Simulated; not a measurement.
All-electron atom: W4+ in [Xe] 4f14 5d1 6d1 (not the ground configuration). All-electron calculation, scalar-relativistic Kohn-Sham, PBE, spin-polarised, spherical densities, point nucleus; open shells are filled with parallel spins first (spin-orbit coupling, left out, can overturn this in heavy ions). Program: a radial shooting solver on a logarithmic mesh with Libxc functionals.

Unscreened Slater integrals over Kohn-Sham orbitals (cm^-1). They are taken over the spin-up orbitals. Empty in this configuration: 6s.

integral,value
"F0(6d,6d)",52860
"F2(6d,6d)",28905
"F4(6d,6d)",20070
"F0(6d,5d)",65899
"F2(6d,5d)",18954
"F4(6d,5d)",9240.2
"G0(6d,5d)",4571.4
"G2(6d,5d)",6155.2
"G4(6d,5d)",5181.0
"F0(6d,4f)",72092
"F2(6d,4f)",8323.5
"F4(6d,4f)",3605.9
"G1(6d,4f)",2528.2
"G3(6d,4f)",2482.9
"G5(6d,4f)",2015.4
"F0(6d,5p)",68422
"F2(6d,5p)",15713
"G1(6d,5p)",9079.7
"G3(6d,5p)",6513.6
"F0(6d,6s)",61277
"G2(6d,6s)",13769
"F0(5d,5d)",123310
"F2(5d,5d)",65653
"F4(5d,5d)",43969
"F0(5d,4f)",156470
"F2(5d,4f)",39161
"F4(5d,4f)",18893
"G1(5d,4f)",15302
"G3(5d,4f)",13553
"G5(5d,4f)",10622
"F0(5d,5p)",138450
"F2(5d,5p)",69893
"G1(5d,5p)",83933
"G3(5d,5p)",52321
"F0(5d,6s)",94269
"G2(5d,6s)",23366
"F0(4f,4f)",335050
"F2(4f,4f)",161950
"F4(4f,4f)",102160
"F6(4f,4f)",73656
"F0(4f,5p)",198420
"F2(4f,5p)",64322
"G2(4f,5p)",28460
"G4(4f,5p)",23035
"F0(4f,6s)",107340
"G3(4f,6s)",4437.1
"F0(5p,5p)",163040
"F2(5p,5p)",88499
"F0(5p,6s)",99544
"G1(5p,6s)",9418.4
"F0(6s,6s)",81990

Derived for the open shells (J is the average intra-shell exchange parameter used in DFT+U). 5d: Racah B = F2/49 - 5 F4/441 = 841.3 cm^-1, C = 35 F4/441 = 3490 cm^-1, C/B = 4.15, F4/F2 = 0.670, J = (F2 + F4)/14 = 7830 cm^-1. 6d: Racah B = F2/49 - 5 F4/441 = 362.4 cm^-1, C = 35 F4/441 = 1593 cm^-1, C/B = 4.40, F4/F2 = 0.694, J = (F2 + F4)/14 = 3498 cm^-1.

Cost: the calculation behind this took 0.31 s of wall time on one thread of AMD EPYC 7R43. The host was shared, so the time is rough.
